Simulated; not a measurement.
Species: Be III. Configuration: 1s1 2p1 (not the ground configuration). Calculated with a radial shooting solver on a logarithmic mesh with Libxc functionals: non-relativistic Kohn-Sham, r2SCAN, spin-polarised, spherical densities, point nucleus; open shells are filled with parallel spins first; meta-GGA in the generalised Kohn-Sham scheme.

Normalised radial functions P(r) = r R(r), r in bohr:

r         2p up
0.02757  0.0032
0.0334   0.0047
0.0408   0.0069
0.04943  0.0100
0.06038  0.0146
0.07316  0.0209
0.08864  0.0297
0.1083   0.0426
0.1312   0.0597
0.1602   0.0841
0.1942   0.1156
0.2371   0.1586
0.2873   0.2113
0.3509   0.2791
0.4252   0.3560
0.5152   0.4419
0.6293   0.5369
0.7625   0.6281
0.9314   0.7097
1.128    0.7592
1.378    0.7644
1.67     0.7134
2.04     0.6021
2.472    0.4559
2.995    0.3009
3.658    0.1639
4.432    0.0748
5.413    0.0258

2p up: eigenvalue -25.722 eV, 0 radial nodes, <r> = 1.60 bohr, 90 % of the charge inside 2.59 bohr.

Time and hardware: the run behind this took 0.06 s of wall time on one thread of Arm Neoverse N1. The host was shared with other jobs.
